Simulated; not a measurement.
Species: the calcium ion Ca2+. Configuration: [Ar]. Method: non-relativistic Kohn-Sham, exchange-only LDA, spin-polarised, spherical densities, point nucleus; computed with a radial shooting solver on a logarithmic mesh with Libxc functionals.

Radial electron density D(r) = 4 pi r^2 rho(r):

r (bohr),D(r) (e/bohr)
0.003556,0.7291
0.004009,0.9103
0.004521,1.134
0.005097,1.409
0.005747,1.745
0.006428,2.124
0.007247,2.613
0.008171,3.202
0.009213,3.905
0.01039,4.737
0.01162,5.642
0.0131,6.762
0.01477,8.043
0.01665,9.487
0.01863,10.97
0.021,12.70
0.02368,14.52
0.0267,16.38
0.0301,18.21
0.03367,19.82
0.03796,21.31
0.0428,22.47
0.04826,23.19
0.05441,23.39
0.06086,23.08
0.06862,22.26
0.07737,21.04
0.08724,19.64
0.09836,18.32
0.11,17.42
0.124,17.07
0.1399,17.50
0.1577,18.69
0.1778,20.44
0.1989,22.21
0.2242,23.77
0.2528,24.45
0.285,23.88
0.3214,21.94
0.3595,19.07
0.4053,15.35
0.457,11.64
0.5152,8.606
0.5809,6.706
0.6498,6.039
0.7326,6.260
0.826,6.949
0.9314,7.547
1.042,7.655
1.175,7.135
1.324,6.051
1.493,4.656
1.684,3.243
1.883,2.107
2.123,1.194
2.394,0.6008
2.699,0.2659
3.043,0.1021
3.404,0.03629
3.838,0.01014
4.327,0.002334

D(r) has 3 maxima, at r = 0.0536, 0.255, 1.01 bohr, and minima at 0.124, 0.666 bohr, inside which lie 2.16, 10.36 electrons.

Timing: the calculation behind this took 0.18 s (wall time) on one thread (processor not recorded).
